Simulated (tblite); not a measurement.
Species: C6H5NOS2.
Structure used (GFN2-xTB), in Å, numbered top down from 1:
```
atom  x, y, z in Å
C1    -1.8858    1.8491    0.6642
S2    -1.6161    0.2705    1.5938
O3    -2.6950   -0.6253    1.1990
C4    -0.2039   -0.2314    0.5698
C5    -0.1760   -1.2991   -0.2788
C6     1.0762   -1.4767   -0.8888
C7     1.9973   -0.5437   -0.4816
C8     3.3281   -0.4286   -0.8900
N9     4.4204   -0.3347   -1.2292
S10    1.3201    0.5708    0.6715
H11   -2.0279    1.6269   -0.3877
H12   -1.0262    2.4916    0.8180
H13   -2.7804    2.3111    1.0694
H14   -1.0366   -1.9195   -0.4510
H15    1.3016   -2.2530   -1.5977
```

All values are computed: GFN2-xTB (tblite) harmonic vibrations without scaling, gas phase. This tight-binding method is rough: wavenumbers can miss measured ones by several per cent, in bad cases by 10 to 20. One conformer, not necessarily the lowest.

Harmonic wavenumbers (cm⁻¹): 39.0, 66.1, 96.4, 146.5, 159.5, 174.9, 244.7, 281.3, 333.7, 393.0, 438.1, 497.0, 512.1, 550.4, 556.4, 659.3, 692.2, 720.2, 809.8, 855.5, 879.9, 884.4, 937.3, 1057.8, 1140.0, 1148.8, 1170.1, 1281.6, 1327.1, 1430.0, 1431.9, 1447.1, 1527.6, 2358.8, 3052.0, 3064.6, 3073.3, 3136.2, 3147.3.

A = 2953, B = 548.8, C = 491.7 MHz; mass 170.981 u (most abundant isotopes); point group C1, symmetry number 1.

Problem. What is the zero-point energy?

Solution. ½Σν̃ = 20861 cm⁻¹ = 59.65 kcal/mol.

Problem. Give the ideal-gas entropy at 298.15 K and 1 bar in the rigid-rotor, harmonic-oscillator model (classical rotation).

Solution. Translation 41.34, rotation 30.38, vibration 31.56: S = 103.3 cal/(mol K).

Problem. And Cp and H(298.15 K) − H(0)?

Solution. Cp = 39.15 cal/(mol K), of which vibrations give 31.20 (their classical limit is 39 R = 77.5); H(298.15 K) − H(0) = 7.26 kcal/mol without the zero-point energy, 4.89 from vibrations.

Problem. What must be added to the electronic energy to get the Gibbs energy at 298.15 K and 1 bar?

Solution. ZPE + [H(298.15 K) − H(0)] − T·S = 59.65 + 7.26 − 30.79 = 36.12 kcal/mol.

Problem. Which modes carry the vibrational entropy at 298.15 K?

Solution. 39.0 cm⁻¹: 5.31; 66.1 cm⁻¹: 4.27; 96.4 cm⁻¹: 3.53; 146.5 cm⁻¹: 2.72; 159.5 cm⁻¹: 2.56; 174.9 cm⁻¹: 2.38 cal/(mol K); the other 33 give 10.80 together.

Hindered rotation and anharmonicity are outside this model. Other conformers, if any are populated, would add a mixing term that is left out. The structure is chiral; the term R ln 2 for an equal mix with its mirror image is left out.

Run time: the GFN2-xTB harmonic vibrations run behind this (15 atoms in its input) took 2.5 s of wall time on one thread of Intel Xeon at 2.5 GHz. The host was shared with other jobs, which can slow a run.
